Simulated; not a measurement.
Consider the formal exchange of groups at the Si–B bond: `FB[SiH2][SiH3]` + `FCF` → `FC(F)[SiH2][SiH3]` + `BF`.

Computed with an electronic-structure code on PBE0-D4/def2-TZVP structures; ΔE is electronic, products minus reactants. CCSD(T)/CBS is the MP2 limit (def2-TZVPP, def2-QZVPP) plus CCSD(T) − MP2 in def2-TZVPP, frozen cores. This one scheme is used for every species. Each species was taken in one conformer, which may not be the lowest.

`FB[SiH2][SiH3]`:

```xyz
10

F     0.242   -2.085    1.903
B     0.220   -0.769    1.781
Si    0.948    0.116    0.108
Si   -0.857    0.483   -1.346
H    -0.294   -0.158    2.681
H     1.968   -0.715   -0.589
H     1.542    1.441    0.445
H    -1.892    1.314   -0.673
H    -0.405    1.187   -2.576
H    -1.471   -0.815   -1.734
```

`FCF`:

Z-matrix (Å, degrees):
```
C
F 1 1.351
F 1 1.351 2 108.6
H 1 1.093 2 108.8 3 118.2
H 1 1.094 2 108.8 3 -118.2
```

`FC(F)[SiH2][SiH3]`:

Z-matrix (Å, degrees):
```
C
F 1 1.367
Si 1 1.925 2 110.1
F 1 1.367 2 107.2 3 119.7
H 1 1.096 2 107.2 3 -125.4
Si 3 2.339 1 109.4 2 59.0
H 3 1.487 1 107.0 2 -179.4
H 3 1.487 1 107.0 2 -62.7
H 6 1.485 3 109.9 1 60.1
H 6 1.487 3 109.0 1 179.7
H 6 1.485 3 109.9 1 -60.8
```

`BF`:

Cartesian coordinates in Å:
```
B 0.003 0.023 -0.044
F -0.078 -0.581 1.123
H 0.732 0.969 -0.134
H -0.657 -0.410 -0.944
```

```tsv
level	ΔE (kcal/mol)
CCSD/def2-TZVPP	3.3
CCSD(T)/def2-TZVPP	3.3
```

**Question.** What does CCSD(T)/CBS give? (Best estimate.)

**Answer.** Computed: +2.7 kcal/mol. The listed levels differ from it by 0.6, 0.6 kcal/mol.

Largest T1 diagnostic among the species: 0.015.

The D4 term adds −0.7 kcal/mol with B3LYP and −0.4 kcal/mol with PBE0; it sums over pairs of atoms, weighted by their polarisabilities, and B3LYP, whose exchange is more repulsive, gets the larger term.

B3LYP here is the variant with VWN-RPA as its local correlation; programs differ in this.

CCSD(T)/CBS has its own doubt, a few kJ/mol and more with outer-core shells, so smaller differences from it don't rank the levels.

Wall times of runs on species here (4 to 11 atoms): PBE0-D4/def2-TZVPP single point (4 runs), 0.3 to 5.5 s each on 2 to 4 threads; PBE0-D4/def2-TZVP vibrational analysis (3 runs), 2.1 s to 2.8 min each on 2 threads; CCSD(T)/def2-QZVPP single point (2 runs), 4.8 to 17 s each on 2 threads; PBE0-D4/def2-TZVP relaxation (4 runs), 1.9 to 46 s each on 2 to 4 threads; MP2/def2-QZVPP single point (2 runs), 21 to 40 s each on 2 to 4 threads; CCSD(T)/def2-TZVPP single point (4 runs), 0.8 s to 2.9 min each on 2 to 4 threads. The processor was Arm Neoverse V1 (where recorded). Some hosts were shared, and the program was a development build.
